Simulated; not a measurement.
Input file:

```yaml
crystal:
  periodic: [false, false, false]
  atoms:
    - { symbol: B, position_ang: [0.0, 0.0, 0.0] }
    - { symbol: Cl, position_ang: [0.0, 0.0, 2.21] }
    - { symbol: F, position_ang: [1.1431, 0.0, -0.66] }
    - { symbol: F, position_ang: [-1.1431, 0.0, -0.66] }
    - { symbol: P, position_ang: [0.0924, -2.0952, 0.6969] }
    - { symbol: H, position_ang: [-0.6759, -2.9172, -0.1694] }
    - { symbol: H, position_ang: [1.442, -2.5368, 0.6936] }
    - { symbol: H, position_ang: [0.0567, -1.2871, 1.8353] }
basis:
  gaussian: { orbitals: def2-SVP }
hamiltonian:
  xc: pbe
  dispersion: d4
relax:
  f_tol: 0.15
  max_steps: 25
  restrain:
    - { distance: [0, 4], at: 3.11, k: 30.0 }
    - { distance: [7, 1], at: 2.57, k: 30.0 }
    - { distance: [0, 1], at: 1.86, k: 30.0 }
    - { distance: [7, 4], at: 1.42, k: 30.0 }
```

Command:

```bash
$ dft run input.yaml --threads 2 --pin off --max-ram 3072MiB --backend cpu --events-out ev --progress --plain --runs-dir out
```

Hardware: 2 threads of Arm Neoverse N1 (shared host).

**Question.** Roughly how long does this run take, and how much memory?

**Answer.** 36 s, with a peak of 0.15 GiB, for 12 ionic steps.
